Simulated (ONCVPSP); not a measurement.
# Building the ONCV potential for Au (Z = 79) (PBEsol, scalar-relativistic).

* Element: Au (Z = 79)
* Generator: ONCVPSP 4.0.1
* Type: optimised norm-conserving Vanderbilt (ONCV)
* Functional: PBEsol
* Relativity: scalar-relativistic
* Frozen core: [Xe] 4f14
* Valence charge: 11
* Reference configuration: 5d10 6s1
* Partial waves: 6s: rc 2.00 bohr, ncon 4, nbas 9, qcut 3.2 1/bohr, 2 projectors, debl 2.4 Ha; p scattering state at 0.47 Ha: rc 2.15 bohr, ncon 4, nbas 8, qcut 3.4 1/bohr, 2 projectors, debl 3.7 Ha; 5d: rc 2.25 bohr, ncon 4, nbas 9, qcut 6.5 1/bohr, 2 projectors, debl 2.5 Ha
* Local potential: polynomial inside 1.85 bohr (lpopt 4, dvloc0 -1 Ha)
* Core correction: none

(1) Is a potential produced?

## Answers

(1) No. ONCVPSP 4.0.1 stopped with "ERROR pspot: first pseudo wave function has node, program will stop": the optimised pseudo-wave of the first projector has a node, so the radial equation cannot be inverted for a potential. It happened in the s channel.

Time and hardware: the ONCVPSP run behind this lasted 0.4 s of wall time on one thread (processor not recorded).
